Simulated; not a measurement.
All-electron atom: Er I in [Xe] 4f12.5 6s1.5 (fractional occupations, a model configuration). Method: scalar-relativistic Kohn-Sham, PBE, spin-unpolarised, spherical densities, finite nucleus; Fermi nuclear charge, rms radius 5.2516 fm; computed with a radial shooting solver on a logarithmic mesh with Libxc functionals.

Normalised radial functions P(r) = r R(r), r in bohr:

```
   r/bohr * 4p (the largest magnitude, 1.54, reaches the edge; | marks zero)
 0.001622                             *
 0.002579                             *
 0.004135                             |*
  0.00663                             |*
  0.01054                             |  *
   0.0169                             |    *
  0.02688                             |        *
   0.0431                             |          *
   0.0691                             |      *
   0.1099                      *      |
   0.1762             *               |
   0.2825                             |   *
   0.4492                             |                          *
   0.7202                             |                  *
    1.145                             |   *
    1.836                             *
    2.944                             *
    4.682                             *
    7.507                             *
    11.94                             *
```

4p: eigenvalue -311.25 eV, 2 radial nodes at r = 0.0887, 0.267 bohr, <r> = 0.539 bohr, 90 % of the charge inside 0.785 bohr.

The calculation behind this needed 1.1 s on one thread (processor not recorded).
